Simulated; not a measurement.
A set of 12 reactions (group exchange), with CCSD(T)/CBS values in kJ/mol:

```tsv
reaction	ΔE
`N[SiH2]N[SiH](N)F` + `C=CC(=C)Cl` → `N[Si@H](F)N[Si@@H](N)Cl` + `C=CC=C`	-167.9
`BCB(C)C` + `C#COCF` → `BC(F)OC#C` + `CB(C)C`	33.0
`F[BH][GeH2][SH]` + `CON` → `NBF` + `C[O][GeH2][SH]`	-406.1
`C#[C][Zr]([OH])([F])[O]C` + `C#CCCl` → `C#[C][Zr]([OH])([F])[Cl]` + `C#CCOC`	-8.3
`N[SiH](N)N[SiH3]` + `C=N` → `N=C[SiH](N)N` + `N[SiH3]`	83.0
`BO[SiH2]S[SiH3]` + `B[SiH2]F` → `BB[SiH2]F` + `O[SiH2]S[SiH3]`	119.3
`C=CCCCCCCCCCC` + `CC` → `C=CCCCCCCCC` + `CCCC`	7.7
`OC([SiH3])S` + `O=CC(F)(F)Cl` → `FC(F)([SiH3])Cl` + `O=CC(O)S`	-36.0
`N[SiH2][SiH](F)S` + SiH₄ → `N[SiH2][SiH](F)[SiH3]` + H₂S	76.9
`CCCC(C)=O` + `C=C(C)C` → `CC(=O)CCC=C(C)C` + CH₄	-15.8
`[Cl][SnH2][I]` + `C#N` → `N#[C][SnH2][Cl]` + HI	96.1
`C[C](=O)[GeH2][F]` + `[SiH3]Cl` → `[F][GeH2][SiH2]Cl` + `CC=O`	-23.5
```

Computed with an electronic-structure code on PBE0-D4/def2-TZVP structures; ΔE is electronic, products minus reactants. CBS: MP2 limit from def2 TZ/QZ plus the TZ coupled-cluster correction, frozen cores. This one scheme is used for every species. DFT in def2-TZVPP. B3LYP here is the variant with VWN-RPA as its local correlation; programs differ in this. def2 core potentials past Kr. For Ge, I, Sn, Zr outer-core shells are correlated without core-valence functions, which leaves a few kJ/mol of doubt a bond. Scalar relativity is left out up to krypton. One conformer a species, not always the lowest.

(1) Give the mean, mean absolute and largest difference (level minus CCSD(T)/CBS, kJ/mol) for: PBE0-D4, B3LYP-D4, ωB97X-V, ωB97M-V, B2PLYP, PBE, PBE0, B3LYP, HF/def2-TZVPP, SCS-MP2/def2-TZVPP, CCSD(T)/def2-TZVPP, HF/def2-QZVPP, HF/CBS(def2), CCSD/CBS(def2). (An estimate is asked.)

The largest T1 diagnostic in the set is 0.017, for `C#[C][Zr]([OH])([F])[O]C` (customary mark 0.02).

CCSD(T)/CBS is a level of theory with its own doubt, and the functionals carry their triple-zeta basis error, so these figures describe this set and don't rank the functionals.

Answers

(1) The calculation gave: 
| level | mean | mean absolute | largest |
| --- | --- | --- | --- |
| PBE0-D4 | -1.9 | 5.2 | -14.8 |
| B3LYP-D4 | -0.7 | 2.3 | 6.3 |
| ωB97X-V | -0.7 | 2.8 | 9.6 |
| ωB97M-V | -0.5 | 1.9 | -6.9 |
| B2PLYP | -1.2 | 2.0 | -6.1 |
| PBE | -2.5 | 8.8 | 26.6 |
| PBE0 | -2.7 | 6.0 | -16.8 |
| B3LYP | -2.2 | 4.4 | 9.0 |
| HF/def2-TZVPP | -2.6 | 8.2 | -20.0 |
| SCS-MP2/def2-TZVPP | 0.8 | 4.9 | -13.1 |
| CCSD(T)/def2-TZVPP | -0.6 | 2.8 | -17.4 |
| HF/def2-QZVPP | -2.5 | 8.4 | -20.6 |
| HF/CBS(def2) | -2.5 | 8.5 | -20.7 |
| CCSD/CBS(def2) | -0.5 | 1.6 | -4.6 |

Wall-clock times of runs on species here (2 to 36 atoms): PBE0-D4/def2-TZVPP single point (48 runs), 0.25 to 12 s each on 2 to 11 threads, plus one NVIDIA H100 GPU for 7 of the runs; wB97X-V/def2-TZVPP single point (48 runs), 0.45 to 19 s each on 2 to 11 threads, plus one NVIDIA H100 GPU for 7 of the runs; MP2/def2-QZVPP single point (35 runs), 3.1 to 47 s each on 2 to 11 threads, plus one NVIDIA H100 GPU for 9 of the runs; PBE0-D4/def2-TZVP vibrational analysis (31 runs), 1.7 s to 3.4 min each on 2 to 4 threads, plus one NVIDIA H100 GPU for one of the runs. They ran on various AMD EPYC, Arm Neoverse and Intel Xeon processors (where recorded). Some hosts and some GPUs were shared with other jobs. The program was a development build.
